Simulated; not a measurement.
`CCCCCCCCCCCCCCB(O)O`, relaxed as a singlet with RKS r2SCAN-D4/def2-SVP, starting from the GFN2-xTB geometry. Force threshold 0.03 eV/Å.

Start:

```
atom   x (Å)   y (Å)   z (Å)
  C1   0.176  -7.847   1.390
  C2   0.449  -6.771   0.347
  C3   0.114  -5.374   0.866
  C4   0.385  -4.299  -0.184
  C5  -0.040  -2.894   0.251
  C6   0.850  -2.305   1.344
  C7   0.426  -0.900   1.776
  C8   0.698   0.173   0.723
  C9   0.352   1.573   1.229
 C10   0.625   2.647   0.177
 C11   0.244   4.040   0.677
 C12   0.669   5.172  -0.260
 C13   0.061   5.123  -1.665
 C14  -1.466   5.243  -1.683
 B15  -2.106   5.379  -3.159
 O16  -1.510   6.069  -4.156
 O17  -3.302   4.830  -3.475
 H18  -0.873  -7.841   1.679
 H19   0.776  -7.677   2.281
 H20   0.417  -8.832   0.997
 H21  -0.145  -6.976  -0.547
 H22   1.502  -6.804   0.058
 H23  -0.940  -5.341   1.152
 H24   0.707  -5.179   1.761
 H25   1.450  -4.292  -0.430
 H26  -0.159  -4.560  -1.095
 H27  -0.009  -2.242  -0.624
 H28  -1.073  -2.925   0.605
 H29   0.817  -2.957   2.219
 H30   1.883  -2.277   0.991
 H31   0.970  -0.637   2.687
 H32  -0.639  -0.905   2.022
 H33   1.754   0.143   0.445
 H34   0.112  -0.033  -0.174
 H35  -0.703   1.604   1.511
 H36   0.938   1.787   2.126
 H37   0.059   2.410  -0.726
 H38   1.687   2.635  -0.083
 H39  -0.835   4.083   0.840
 H40   0.724   4.207   1.645
 H41   0.396   6.124   0.205
 H42   1.758   5.157  -0.357
 H43   0.360   4.199  -2.163
 H44   0.493   5.952  -2.235
 H45  -1.748   6.128  -1.103
 H46  -1.898   4.387  -1.160
 H47  -0.670   6.470  -3.941
 H48  -3.736   4.335  -2.782
```

| step | energy (eV) | largest force component (eV/Å) | SCF passes |
| --- | --- | --- | --- |
| 1 | -19772.3764 | 0.929 | 21 |
| 2 | -19772.5161 | 0.493 | 19 |
| 3 | -19772.5378 | 0.206 | 20 |
| 4 | -19772.5458 | 0.191 | 19 |
| 5 | -19772.5517 | 0.053 | 20 |
| 6 | -19772.5562 | 0.042 | 19 |
| 7 | -19772.5587 | 0.160 | 19 |
| 8 | -19772.5613 | 0.094 | 19 |
| 9 | -19772.5643 | 0.142 | 19 |
| 10 | -19772.5663 | 0.227 | 19 |
| 11 | -19772.5678 | 0.120 | 20 |
| 12 | -19772.5695 | 0.037 | 18 |
| 13 | -19772.5704 | 0.121 | 19 |
| 14 | -19772.5711 | 0.098 | 19 |
| 15 | -19772.5715 | 0.075 | 20 |
| 16 | -19772.5719 | 0.049 | 19 |
| 17 | -19772.5721 | 0.018 | 21 |
| 18 | -19772.5722 | 0.018 | 19 |
| 19 | -19772.5722 | 0.013 | 20 |

Force components are those of the run's own axes.

End:

Cartesian coordinates in Å:
```
C 0.181 -7.821 1.319
C 0.445 -6.736 0.282
C 0.131 -5.329 0.787
C 0.402 -4.240 -0.250
C 0.004 -2.827 0.179
C 0.794 -2.280 1.369
C 0.396 -0.866 1.796
C 0.683 0.223 0.762
C 0.352 1.627 1.259
C 0.639 2.722 0.235
C 0.280 4.122 0.729
C 0.666 5.251 -0.229
C 0.057 5.154 -1.632
C -1.473 5.117 -1.674
B -2.117 5.087 -3.127
O -1.367 5.025 -4.265
O -3.469 5.113 -3.322
H -0.876 -7.823 1.633
H 0.792 -7.664 2.224
H 0.415 -8.824 0.929
H -0.151 -6.936 -0.628
H 1.503 -6.776 -0.040
H -0.931 -5.281 1.097
H 0.721 -5.139 1.702
H 1.477 -4.252 -0.516
H -0.138 -4.497 -1.180
H 0.128 -2.151 -0.686
H -1.076 -2.809 0.423
H 0.667 -2.955 2.233
H 1.874 -2.300 1.126
H 0.928 -0.612 2.731
H -0.681 -0.851 2.051
H 1.750 0.178 0.472
H 0.111 0.028 -0.164
H -0.715 1.670 1.550
H 0.922 1.834 2.185
H 0.083 2.496 -0.694
H 1.710 2.694 -0.043
H -0.804 4.164 0.945
H 0.779 4.299 1.700
H 0.370 6.217 0.220
H 1.767 5.284 -0.321
H 0.459 4.257 -2.141
H 0.417 6.020 -2.221
H -1.882 5.985 -1.118
H -1.846 4.232 -1.121
H -0.422 5.011 -4.076
H -3.954 5.158 -2.491
```

By distances, no bond broke or formed. The bond that changes most is C14–B15, from 1.61 to 1.59 Å (atoms count from 1).

The force fell under the threshold at step 17, but the optimiser went on. No frequencies were taken in this run, so the end may be a saddle point.

It took 98 s on 2 threads of AMD EPYC 7R13 on a shared host and a share (18 GiB) of an NVIDIA H100 80GB HBM3, peak host memory 1.1 GiB.
